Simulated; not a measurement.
Calculated with an electronic-structure code (gas phase, PBE0-D4/def2-TZVP geometries, no zero-point term in ΔE). CCSD(T)/CBS is the MP2 limit (def2-TZVPP, def2-QZVPP) plus CCSD(T) − MP2 in def2-TZVPP, frozen cores. This one scheme is used for every species. Double bonds are as drawn, so ΔE can hold a change between cis and trans. DFT in def2-TZVPP. Each species was taken in one conformer, which may not be the lowest.

Consider the substitution at a C–N bond: `C/C=C/N` + `[NH2][AlH2]` → `C/C=C\[NH][AlH2]` + NH₃.

`C/C=C/N`:

Cartesian coordinates in Å:
```
C -0.563 0.436 -1.561
C 0.018 -0.329 -0.420
C 0.211 0.182 0.795
N 0.841 -0.441 1.865
H -1.461 -0.048 -1.960
H -0.840 1.448 -1.255
H 0.143 0.526 -2.394
H 0.314 -1.359 -0.611
H -0.079 1.210 0.997
H 0.934 -1.441 1.773
H 0.482 -0.186 2.771
```

`[NH2][AlH2]`:

```xyz
6

N     0.156    0.924    0.038
Al   -0.138   -0.816   -0.033
H    -0.289    1.608   -0.553
H     0.794    1.375    0.674
H    -1.179   -1.348   -1.102
H     0.656   -1.743    0.976
```

`C/C=C\[NH][AlH2]`:

Cartesian coordinates in Å:
```
C 1.534 0.200 -1.385
C 1.245 0.775 -0.035
C 0.156 0.482 0.680
N -0.857 -0.382 0.293
Al -2.337 -0.822 1.188
H 2.477 0.575 -1.782
H 0.756 0.450 -2.116
H 1.611 -0.894 -1.360
H 1.955 1.471 0.396
H 0.011 0.938 1.655
H -0.689 -0.788 -0.618
H -2.552 -0.160 2.607
H -3.311 -1.845 0.478
```

NH₃:

Cartesian coordinates in Å:
```
N 0.034 0.062 -0.273
H -0.058 -0.935 -0.121
H 0.819 0.376 0.284
H -0.796 0.498 0.111
```

```csv
level,ΔE (eV)
r2SCAN,-0.05
PBE0,-0.03
HF/def2-TZVPP,0.02
MP2/def2-TZVPP,-0.11
SCS-MP2/def2-QZVPP,-0.08
HF/CBS(def2),0.02
MP2/CBS(def2),-0.10
CCSD/CBS(def2),-0.06
```

Task: What does CCSD(T)/CBS give? (Best estimate.)

Result: Computed: -0.08 eV. The listed levels differ from it by 0.03, 0.05, 0.10, -0.03, 0.00, 0.10, -0.02, 0.02 eV.

Largest T1 diagnostic among the species: 0.012.

The D4 term adds −0.06 eV with B3LYP and −0.04 eV with PBE0; it sums over pairs of atoms, weighted by their polarisabilities, and B3LYP, whose exchange is more repulsive, gets the larger term. In def2-TZVPP, CCSD(T) changes the Hartree–Fock value by −0.11 eV (the triples alone add −0.02 eV) and MP2 changes it by −0.13 eV.

B3LYP here is the variant with VWN-RPA as its local correlation; programs differ in this.

CCSD(T)/CBS has its own doubt, a few kJ/mol and more with outer-core shells, so smaller differences from it don't rank the levels.

Wall-clock times of runs on species here (4 to 13 atoms): PBE0-D4/def2-TZVPP single point (4 runs), 0.46 to 3.6 s each on 2 to 4 threads; PBE0-D4/def2-TZVP relaxation (4 runs), 2.4 to 30 s each on 2 to 4 threads; MP2/def2-QZVPP single point (2 runs), 30 to 44 s each on 2 to 4 threads; CCSD(T)/def2-QZVPP single point (2 runs), 10 to 77 s each on 2 threads; PBE0-D4/def2-TZVP vibrational analysis (3 runs), 7.5 s to 2.4 min each on 2 threads; CCSD(T)/def2-TZVPP single point (4 runs), 1.6 s to 3.9 min each on 2 to 4 threads. They ran on AMD EPYC 7R13 or Arm Neoverse V1 (where recorded). Some hosts were shared, and the program was a development build.
